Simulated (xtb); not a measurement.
xtb input (GFN2-xTB):

```bash
xtb mol.xyz --gfn 2 --sp --chrg 0 --uhf 2
```
mol.xyz:
```
4

W     -0.04983388    -0.06390797    -0.04952677
O      1.76658929    -0.18117055    -0.57962878
O     -0.41644217    -0.59383319     1.54559479
O     -0.88918372     1.36615250    -0.50784335
```

End of the output:

```
         :::::::::::::::::::::::::::::::::::::::::::::::::::::
         ::                     SUMMARY                     ::
         :::::::::::::::::::::::::::::::::::::::::::::::::::::
         :: total energy             -14.504677727875 Eh    ::
         :: gradient norm              0.068686154403 Eh/a0 ::
         :: HOMO-LUMO gap              2.508698959532 eV    ::
         ::.................................................::
         :: SCC energy               -14.541391903658 Eh    ::
         :: -> isotropic ES           -0.045965785070 Eh    ::
         :: -> anisotropic ES         -0.001067449519 Eh    ::
         :: -> anisotropic XC         -0.000892269776 Eh    ::
         :: -> dispersion             -0.002160597485 Eh    ::
         :: repulsion energy           0.036714175783 Eh    ::
         :: add. restraining           0.000000000000 Eh    ::
         :: total charge              -0.000000000000 e     ::
         :::::::::::::::::::::::::::::::::::::::::::::::::::::

           -------------------------------------------------
          |                Property Printout                |
           -------------------------------------------------

    * Orbital Energies and Occupations

         #    Occupation            Energy/Eh            Energy/eV
      -------------------------------------------------------------
         1        2.0000           -0.7709263             -20.9780
         2        2.0000           -0.7402876             -20.1443
         3        2.0000           -0.7380601             -20.0836
         4        2.0000           -0.5613097             -15.2740
         5        2.0000           -0.5190137             -14.1231
         6        2.0000           -0.5167984             -14.0628
         7        2.0000           -0.5151242             -14.0172
         8        2.0000           -0.4993953             -13.5892
         9        2.0000           -0.4949957             -13.4695
        10        1.9992           -0.4886628             -13.2972
        11        1.9892           -0.4861360             -13.2284
        12        1.0116           -0.4776262             -12.9969
        13        1.0000           -0.3921525             -10.6710 (HOMO)
        14                         -0.2999595              -8.1623 (LUMO)
        15                         -0.2809635              -7.6454
        16                         -0.2014806              -5.4826
        17                         -0.1838554              -5.0030
        18                         -0.1686526              -4.5893
        19                          0.0725459               1.9741
        20                          0.2642963               7.1919
        21                          0.2893426               7.8734
      -------------------------------------------------------------
                  HL-Gap            0.0921930 Eh            2.5087 eV
             Fermi-level           -0.4139521 Eh          -11.2642 eV
Note: The following floating-point exceptions are signalling: IEEE_UNDERFLOW_FLAG IEEE_DENORMAL
normal termination of xtb

     #   Z          covCN         q      C6AA      α(0)
     1  74 W        2.485     1.127   384.953    43.273
     2   8 O        0.825    -0.363    20.960     6.137
     3   8 O        0.830    -0.382    21.338     6.193
     4   8 O        0.830    -0.382    21.338     6.193

 Mol. C6AA /au·bohr⁶  :       1080.606347
 Mol. C8AA /au·bohr⁸  :      94638.573408
 Mol. α(0) /au        :         61.795820

Wiberg/Mayer (AO) data.
largest (>0.10) Wiberg bond orders for each atom

 ---------------------------------------------------------------------------
     #   Z sym  total        # sym  WBO       # sym  WBO       # sym  WBO
 ---------------------------------------------------------------------------
     1  74 W    5.636 --     3 O    1.943     4 O    1.943     2 O    1.750
     2   8 O    2.252 --     1 W    1.750     3 O    0.251     4 O    0.251
     3   8 O    2.398 --     1 W    1.943     2 O    0.251     4 O    0.204
     4   8 O    2.398 --     1 W    1.943     2 O    0.251     3 O    0.204
 ---------------------------------------------------------------------------

Topologies differ in total number of bonds
Writing topology from bond orders to xtbtopo.mol

molecular dipole:
                 x           y           z       tot (Debye)
 q only:       -0.374      -0.570      -0.458
   full:       -0.250      -0.495      -0.414       1.759
molecular quadrupole (traceless):
                xx          xy          yy          xz          yz          zz
 q only:       -1.800       2.621       1.637       2.396       3.113       0.163
  q+dip:       -2.112       2.381       1.743       2.369       2.730       0.369
   full:       -2.173       2.276       1.747       2.352       2.473       0.426

           -------------------------------------------------
          | TOTAL ENERGY              -14.504677727875 Eh   |
          | GRADIENT NORM               0.068686154403 Eh/α |
          | HOMO-LUMO GAP               2.508698959532 eV   |
           -------------------------------------------------

------------------------------------------------------------------------
------------------------------------------------------------------------
 total:
 SCF:
```
